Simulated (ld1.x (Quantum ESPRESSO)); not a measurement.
## Pseudopotential generation for americium: PAW, PBE, scalar-relativistic.

The input file (ld1.x (Quantum ESPRESSO) 7.5):

```
&input
   title='Am', zed=95., rel=1, dft='PBE', iswitch=3,
   config='[Rn] 5f7 6d0.5 6f-2 7s1.5 7p0',
   nld=4, rlderiv=4.95, eminld=-6.0, emaxld=5.0, deld=0.02
 /
 &inputp
   pseudotype=3, lpaw=.true., tm=.true., lloc=-1, rcloc=1.60,
   nlcc=.true., new_core_ps=.true., rcore=1.95,
   which_augfun='BESSEL', rmatch_augfun=1.55,
   file_pseudopw='Am.UPF', file_wfcaegen='ae.wfc', file_wfcncgen='nc.wfc', file_beta='beta', file_chi='chi', file_wfcusgen='us.wfc'
 /
8
6S  1  0   2.00   0.00  1.75  2.05  0.0
7S  2  0   1.50   0.00  1.75  2.05  0.0
6P  2  1   6.00   0.00  2.55  2.90  0.0
7P  3  1   0.00   0.00  2.55  2.90  0.0
6D  3  2   0.50   0.00  4.15  4.45  0.0
6D  3  2   0.00   0.85  4.15  4.45  0.0
6F  4  3  -2.00  -0.05  3.75  4.55  0.0
6F  4  3  -2.00   1.20  3.75  4.55  0.0
 &test
   configts(1)='6s2 6p6 6d0.5 7s1.5 7p0'
 /
```

Command:

```bash
ld1.x < Am.in > Am.out
```

Output (shortened: banner, matrices, multipoles, cross overlaps and the repeated all-electron block are left out):

```
Program LD1 v.7.5
     --------------------------- All-electron run ----------------------------

     Am
     scalar relativistic calculation

     atomic number is 95.00
     dft =PBE   lsd =0 sic =0 latt =0  beta=0.20 tr2=1.0E-14
     Exchange-correlation= PBE
                           (   1   4   3   4   0   0   0)
     mesh =1293 r(mesh) =  99.09937 a.u. xmin = -7.00 dx = 0.01250
     1 Ry =  13.60569312 eV, c = 137.03599908

     n l     nl                  e(Ry)          e(Ha)          e(eV)
     1 0     1S 1( 2.00)     -9235.9246     -4617.9623   -125661.1562
     2 0     2S 1( 2.00)     -1748.2278      -874.1139    -23785.8512
     2 1     2P 1( 6.00)     -1433.8024      -716.9012    -19507.8753
     3 0     3S 1( 2.00)      -445.8689      -222.9344     -6066.3553
     3 1     3P 1( 6.00)      -359.3370      -179.6685     -4889.0295
     4 0     4S 1( 2.00)      -115.6692       -57.8346     -1573.7594
     4 1     4P 1( 6.00)       -87.4658       -43.7329     -1190.0333
     3 2     3D 1(10.00)      -288.3754      -144.1877     -3923.5476
     5 0     5S 1( 2.00)       -25.9427       -12.9714      -352.9688
     5 1     5P 1( 6.00)       -17.0925        -8.5463      -232.5554
     4 2     4D 1(10.00)       -60.4955       -30.2478      -823.0838
     6 0     6S 1( 2.00)        -3.7167        -1.8584       -50.5683
     5 2     5D 1(10.00)        -8.1541        -4.0771      -110.9427
     4 3     4F 1(14.00)       -32.3751       -16.1875      -440.4851
     6 1     6P 1( 6.00)        -1.6631        -0.8316       -22.6278
     5 3     5F 1( 7.00)        -0.1690        -0.0845        -2.3000
     6 2     6D 1( 0.50)        -0.0791        -0.0395        -1.0762
     7 0     7S 1( 1.50)        -0.2793        -0.1396        -3.7997
     7 1     7P 1( 0.00)        -0.0692        -0.0346        -0.9409

     final scf error:  7.2E-15 reached in  37 iterations

     Etot =  -60780.751336 Ry,  -30390.375668 Ha, -826964.250466 eV

     Ekin =   72643.689111 Ry,   36321.844555 Ha,  988367.741363 eV
     Encl = -154941.758358 Ry,  -77470.879179 Ha,-2108090.016159 eV
     Eh   =   22518.338703 Ry,   11259.169352 Ha,  306377.606034 eV
     Exc  =   -1001.020792 Ry,    -500.510396 Ha,  -13619.581703 eV

     normalization and overlap integrals

     s(1S/1S) =  1.000000  <r> =   0.0130  <r2> =    0.0002  r(max) =   0.0076
     s(2S/2S) =  1.000000  <r> =   0.0545  <r2> =    0.0035  r(max) =   0.0460
     s(2P/2P) =  1.000000  <r> =   0.0513  <r2> =    0.0032  r(max) =   0.0396
     s(3S/3S) =  1.000000  <r> =   0.1408  <r2> =    0.0227  r(max) =   0.1298
     s(3P/3P) =  1.000000  <r> =   0.1459  <r2> =    0.0247  r(max) =   0.1331
     s(4S/4S) =  1.000000  <r> =   0.3038  <r2> =    0.1041  r(max) =   0.2890
     s(4P/4P) =  1.000000  <r> =   0.3288  <r2> =    0.1227  r(max) =   0.3115
     s(3D/3D) =  1.000000  <r> =   0.1329  <r2> =    0.0206  r(max) =   0.1090
     s(5S/5S) =  1.000000  <r> =   0.6257  <r2> =    0.4375  r(max) =   0.5967
     s(5P/5P) =  1.000000  <r> =   0.7066  <r2> =    0.5601  r(max) =   0.6677
     s(4D/4D) =  1.000000  <r> =   0.3405  <r2> =    0.1333  r(max) =   0.3154
     s(6S/6S) =  1.000000  <r> =   1.3855  <r2> =    2.1466  r(max) =   1.2632
     s(5D/5D) =  1.000000  <r> =   0.8241  <r2> =    0.7713  r(max) =   0.7472
     s(4F/4F) =  1.000000  <r> =   0.3338  <r2> =    0.1300  r(max) =   0.2715
     s(6P/6P) =  1.000000  <r> =   1.7473  <r2> =    3.4502  r(max) =   1.5237
     s(5F/5F) =  1.000000  <r> =   1.3710  <r2> =    2.4477  r(max) =   0.9595
     s(6D/6D) =  1.000000  <r> =   3.8658  <r2> =   19.0090  r(max) =   2.4809
     s(7S/7S) =  1.000000  <r> =   4.1139  <r2> =   19.2799  r(max) =   3.4336
     s(7P/7P) =  1.000000  <r> =   6.5914  <r2> =   50.4224  r(max) =   5.2521

     ------------------------ End of All-electron run ------------------------

     --------------------- Generating PAW atomic setup --------------------

      Generating local potential from pseudized AE potential:
      Matching radius rcloc =   1.6000

      Local pseudo, rcloc= 1.602 Estimated cut-off energy=     9.84 Ry

      Computing core charge for nlcc:

       r > 1.96 : true rho core
      Core charge pseudized with two Bessel functions
      Integrated core pseudo-charge :   7.61
      Wfc-us  6S rcutus= 2.057  Estimated cut-off energy=    12.90 Ry
      Wfc-us  7S rcutus= 2.057  Estimated cut-off energy=    25.21 Ry
      Wfc-us  6P rcutus= 2.919  Estimated cut-off energy=    10.17 Ry
      Wfc-us  7P rcutus= 2.919  Estimated cut-off energy=    18.87 Ry
      Wfc-us  6D rcutus= 4.464  Estimated cut-off energy=     5.77 Ry
      Wfc-us  6D rcutus= 4.464  Estimated cut-off energy=     5.32 Ry
      Wfc-us  6F rcutus= 4.577  Estimated cut-off energy=    13.19 Ry
      Wfc-us  6F rcutus= 4.577  Estimated cut-off energy=     8.50 Ry

     Required augmentation: BESSEL   radius:    1.550000
     Suggested rho cutoff for augmentation:  63.34 Ry

     Estimated PAW energy =-1048.081191 Ryd

     ------------------- End of pseudopotential generation -------------------

     Computing logarithmic derivative in   4.96490
     Computing logarithmic derivative in   4.96490
     Computing the partial wave expansion
     R is outside the sphere for l=    0 j= 0.00
     R is outside the sphere for l=    0 j= 0.00
     R is outside the sphere for l=    1 j= 0.00
     R is outside the sphere for l=    1 j= 0.00
     R is outside the sphere for l=    2 j= 0.00
     R is outside the sphere for l=    2 j= 0.00
     R is outside the sphere for l=    3 j= 0.00
     R is outside the sphere for l=    3 j= 0.00

     ---------------------- Testing the pseudopotential ----------------------

     Am
     scalar relativistic calculation

     atomic number is 95.00   valence charge is 10.00
     dft = SLA  PW   PBX  PBC   lsd =0 sic =0 latt =0  beta=0.20 tr2=1.0E-14
     mesh =1293 r(mesh) =  99.09937 xmin = -7.00 dx = 0.01250

     n l     nl             e AE (Ry)        e PS (Ry)    De AE-PS (Ry)
     1 0     6S   1( 2.00)       -3.71670       -3.71718        0.00048
     2 1     6P   1( 6.00)       -1.66311       -1.66351        0.00040
     3 2     6D   1( 0.50)       -0.07910       -0.07866       -0.00044
     2 0     7S   1( 1.50)       -0.27927       -0.27947        0.00020
     3 1     7P   1( 0.00)       -0.06915       -0.06923        0.00008

     eps = 4.2E-15  iter = 22

     Etot =  -60780.751336 Ry,  -30390.375668 Ha, -826964.250466 eV
     Etotps = -1048.081181 Ry,    -524.040591 Ha,  -14259.870920 eV

     Ekin =     155.629846 Ry,      77.814923 Ha,    2117.451927 eV
     Encl =    -247.503717 Ry,    -123.751858 Ha,   -3367.459617 eV
     Ehrt =      44.811827 Ry,      22.405913 Ha,     609.695961 eV
     Ecxc =   -1001.019137 Ry,    -500.509569 Ha,  -13619.559192 eV
     (Ecc =      -8.084029 Ry,      -4.042014 Ha,    -109.988812 eV)

     ---------------------- End of pseudopotential test ----------------------
```

Note: ghost state, extra bound levels that the all-electron valence spectrum of the same l lacks: s at -17.0 eV (p, f not tested). A true bound ghost makes a file unfit for plane-wave use. Its overlap operator is not positive definite in a basis up to 400 Ry (lowest eigenvalue p -0.32, f -0.36), so the file is unfit for use: the generalised eigenproblem breaks down once the basis is large enough, and its test numbers describe a broken file.

Generation and configuration tests took about 1.7 s on one core of a shared server CPU.
